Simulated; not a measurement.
Program: an electronic-structure code.

Input file:

```yaml
crystal:
  lattice:
    - [7.652863, 0.0, 0.0]
    - [0.0, 7.652863, 0.0]
    - [0.0, 0.0, 7.652863]
  atoms:
    - { symbol: O, position: [0.56053472, 0.76580786, -0.01280521] }
    - { symbol: C, position: [0.58976735, 0.77904467, 0.13266807] }
    - { symbol: S, position: [0.61374456, 0.8005223, 0.33388028] }
    - { symbol: O, position: [0.78842812, 0.14624789, -0.03543945] }
    - { symbol: C, position: [0.89979973, 0.06370191, 0.02239079] }
    - { symbol: S, position: [1.04801312, -0.03967765, 0.10798693] }
    - { symbol: O, position: [0.54442966, 0.07969089, 0.64577274] }
    - { symbol: C, position: [0.42542036, 0.0018961, 0.60759282] }
    - { symbol: S, position: [0.27361468, -0.10777283, 0.53844196] }
    - { symbol: O, position: [0.71958679, 0.33445586, 0.39368034] }
    - { symbol: C, position: [0.872163, 0.32411972, 0.40260852] }
    - { symbol: S, position: [1.06975552, 0.30522302, 0.43363234] }
    - { symbol: O, position: [0.42452085, 0.4094312, 1.01688765] }
    - { symbol: C, position: [0.45579967, 0.44957401, 0.87275164] }
    - { symbol: S, position: [0.47570166, 0.5078685, 0.67610527] }
    - { symbol: O, position: [0.84494847, 0.69751719, 0.64853551] }
    - { symbol: C, position: [0.88248621, 0.63419851, 0.77680702] }
    - { symbol: S, position: [0.93971133, 0.58450209, 0.96079623] }
basis:
  ecutwfc: 420.0
kpoints:
  mp_grid: { grid: [1, 1, 1] }
hamiltonian:
  xc: pbe
scf:
  occupations: { method: fermi_dirac, width: 0.02 }
  lower_state_search: "off"
  max_iter: 5
md:
  timestep: 1
  n_steps: 25
  ensemble: nvt_nose_hoover
  temperature: 700.0
  initial_velocities: maxwell_boltzmann
  seed: 869674
  nose_hoover: { tau: 200.0, chain_length: 1 }
```

Command:

```bash
$ dft run input.yaml --threads 1 --pin off --max-ram 3072MiB --backend cpu --events-out ev --progress --plain --runs-dir out
```

Question: What does the program answer?

Answer: No converged result was reached.

```
[...]
Error: did not converge after 5 iterations: dr2 = 1.20e-4 (threshold 1.80e-8), under the density mixer `msr1`, which `scf.mixing.algorithm: auto` chose by the deck's other keys (type `scf.mixing.algorithm: msr1` to keep it); raise `scf.max_iter`, which need not help a stalled SCF, or adjust the mixing (`scf.mixing`) or, under a smearing, its width (`scf.occupations.width`, in either direction: another width is another result); this run sums exchange and correlation on more points than the dense …
```

Cost: the PBE dynamics run behind this (18 atoms in its input) lasted 2.3 s of wall time on one thread of Arm Neoverse V1, with a peak memory of 0.4 GiB. The host was shared, so the time is rough. The program was a development build.
